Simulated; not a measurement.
Results of a calculation; reference values are marked as such.
The mean radii <r> (bohr) of the occupied orbitals of an atom or ion are listed with their occupations. Code: a radial shooting solver on a logarithmic mesh with Libxc functionals. Model: Dirac Kohn-Sham, HCTH/407, spin-unpolarised, spherical densities, finite nucleus; Fermi nuclear charge, rms radius of each element as measured or else 0.836 A^(1/3) + 0.57 fm.

| orbital | occ. | <r> |
|---|---|---|
| 1s1/2 | 2 | 0.01125 |
| 2s1/2 | 2 | 0.04626 |
| 2p1/2 | 2 | 0.03662 |
| 2p3/2 | 4 | 0.04863 |
| 3s1/2 | 2 | 0.1214 |
| 3p1/2 | 2 | 0.1130 |
| 3p3/2 | 4 | 0.1344 |
| 3d3/2 | 4 | 0.1150 |
| 3d5/2 | 6 | 0.1210 |
| 4s1/2 | 2 | 0.2612 |
| 4p1/2 | 2 | 0.2574 |
| 4p3/2 | 4 | 0.2975 |
| 4d3/2 | 4 | 0.2901 |
| 4d5/2 | 6 | 0.3013 |
| 4f5/2 | 6 | 0.2822 |
| 4f7/2 | 8 | 0.2875 |
| 5s1/2 | 2 | 0.5255 |
| 5p1/2 | 2 | 0.5384 |
| 5p3/2 | 4 | 0.6217 |
| 5d3/2 | 4 | 0.6719 |
| 5d5/2 | 6 | 0.6995 |
| 6s1/2 | 2 | 1.141 |
| 6p1/2 | 2 | 1.255 |
| 6p3/2 | 4 | 1.525 |
| 5f5/2 | 6 | 0.9216 |
| 5f7/2 | 8 | 0.9507 |
| 7s1/2 | 2 | 3.054 |
| 6d3/2 | 1 | 2.343 |

Name the element and its charge. Open shells, if any, fill j = l - 1/2 first.

Answer. Z = 104, rutherfordium, charge +1: Rf+ in [Rn] 5f14 6d1 7s2. The 1s radius gives Z: for a bare nucleus <r> = (2 gamma + 1)/(2Z) with gamma = sqrt(1 - (Z/c)^2), 0.01107 bohr for Z = 104, and screening makes it slightly larger (0.01125 here). The occupations add up to 103, and the charge is Z minus that.

Cost: the calculation behind this needed 0.19 s (wall time) on one thread (processor not recorded).
